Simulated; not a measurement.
(NaCCH)2 ring (C4H2Na2). Charge 0, multiplicity 1. Geometry r2SCAN-D4/def2-SVP, basis def2-TZVP.

```xyz
8

Na   -0.7249    0.7557    1.1158
C    -1.3263   -1.2948    0.0489
C    -1.4919   -2.3432   -0.5986
Na    0.7181   -0.7491   -1.1247
C     1.3219    1.2990   -0.0545
C     1.4944    2.3408    0.6019
H    -1.7311   -3.2695   -1.0989
H     1.7397    3.2611    1.1102
```

```tsv
run	HOMO (eV)	LUMO (eV)
A	-5.88	-1.06
B	-7.78	-0.27
C	-5.66	-1.08
D	-5.48	-1.10
E	-6.39	-0.84
F	-6.80	-0.56
```

HSE06 is defined as in plane-wave codes, on full-range PBE exchange.

Task: The runs used BHLYP, BLYP, HSE06, LDA (SPW92), PBE, PBE0. Estimate which is which.

Result: A LDA (SPW92) (0 % exact exchange); B BHLYP (50 % exact exchange); C PBE (0 % exact exchange); D BLYP (0 % exact exchange); E HSE06 (range-separated); F PBE0 (25 % exact exchange). Exact exchange lowers occupied and raises empty levels; among semilocal functionals meta-GGAs tend to open the gap a little, and such runs are hard to tell apart. The gap grows from 4.39 eV (BLYP) to 7.51 eV (BHLYP).

Timing: 6 timed runs behind this (inputs of 8 atoms) took 3.4 to 8.6 s of wall time each (median 7.1 s), on 4 threads of Intel Xeon at 2.5 GHz. Launch command: `dft run in.yaml --threads 4 --pin off --events-out ev --progress --plain --max-ram 3916MiB`. The hosts were shared, so the times are rough. The program was a development build.
